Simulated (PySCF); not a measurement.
Compound: C₅H₉NOSi.
Z-matrix (Å and degrees, PBE0-D3(BJ)/def2-SVP geometry), rows numbered from 1:
```
C 
N   1  1.4381
C   2  1.3774  1  126.56
C   3  1.3747  2  108.33  1   176.80
C   4  1.4253  3  107.66  2    -0.26
C   2  1.3655  1  124.85  3   175.86
O   6  1.3457  2  118.10  1     3.27
Si  7  1.6817  6  124.44  2  -178.97
H   1  1.0975  2  109.43  3   153.18
H   1  1.1027  2  111.84  3   -86.80
H   1  1.0983  2  109.58  3    33.89
H   3  1.0874  2  120.56  1    -3.46
H   4  1.0880  3  125.86  2   179.27
H   5  1.0883  4  127.46  3   179.52
H   8  1.4920  7  110.11  6    59.80
H   8  1.4857  7  104.89  6   179.30
H   8  1.4921  7  110.32  6   -61.17
```

Linear response at wB97X-D/def2-SVPD (PySCF, frozen core in the response, non-relativistic). The structure is a single PBE0-D3(BJ)/def2-SVP conformer in the gas phase; no vibrational or solvent corrections.

Static isotropic polarisability: 95.29 au (14.12 Å³), principal values 69.7, 101.7, 114.4 au.

What is the polarisability at 1064 nm and at the sodium D line?

96.26 au at 1064 nm (+1.0 %), 98.59 au at 589.3 nm (+3.5 %). The rise at 589.3 nm is 3.40 times that at 1064 nm; a pure ω² law gives 3.26. The lowest singlet lies at 232 nm, shorter than both wavelengths.

What is the isotropic C6 coefficient between two such molecules, C6 = (3/π)∫α(iω)² dω?

3513 au (Eh·bohr⁶) by a ten-point quadrature over imaginary frequencies, which is 2100 eV·Å⁶ or 203 J·nm⁶/mol.

Which effective excitation energy ω̄ makes London's formula C6 = (3/4)α²ω̄ exact here?

ω̄ = 4·C6/(3α²) = 0.516 Eh = 14.0 eV. A one-pole form α(ω) = α/(1 − ω²/ω̄²) fitted to the 1064 nm value gives 11.6 eV.

What does −C6/R⁶ come to at R = 10 Å between centres?

-200 J/mol. This is the leading, orientation-averaged term; C8 and higher terms are left out.

The lowest 6 singlets have (eV, f): 5.34, 0.000; 6.05, 0.168; 6.12, 0.057; 6.43, 0.007; 6.53, 0.029; 6.61, 0.015. What share of the static polarisability do they carry in the sum over states α = Σ f/ω²?

5.40 au, 5.7 % of α; the largest term, 3.39 au, is that of the state at 6.05 eV. Their oscillator strengths add up to 0.28. Higher states carry the rest.

How many electrons N does the Slater–Kirkwood formula C6 = (3/4)·√N·α^(3/2) need to give this C6?

N = (4·C6/3)²/α³ = 25.4; the species has 68 electrons in all.

What n − 1 at the D line would an ideal gas of it have at 273.15 K and 1 atm (2.6868 × 10¹⁹ cm⁻³), by n − 1 = 2π·N·α′?

24.66 × 10⁻⁴, a formal value whether or not that pressure can be reached.

Cost: about 2.4 min of CPU time on one thread; the machine was shared, so the figure is rough. This is the whole response run at wB97X-D/def2-SVPD, SCF included.

Note: wB97X-D ran without an empirical dispersion term, which enters the total energy and its gradient alone.
